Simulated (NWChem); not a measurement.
|  | SMILES | formula | geometry optimised at |
|---|---|---|---|
| A | COc1ccc[se]1 | C5H6OSe | PBE0/def2-SVP |
| B | [NH2][Sc]([NH2])[NH2] | ScN3H6 | PBE0/def2-SVP |
| C | [Al]([Cl])([OH])[CH]=C | C2H4AlClO | B3LYP/6-31G* (spherical d) |
| D | NBF | BNH3F | B3LYP/6-31G* (spherical d) |

Question: Rank by dipole moment, lowest first, as NWChem gives it at M05-2X/6-31G*. Flexible species stand in one conformer each, which need not be the lowest.

Answer: B (0.00 D), C (1.34 D), A (2.00 D), D (2.42 D)
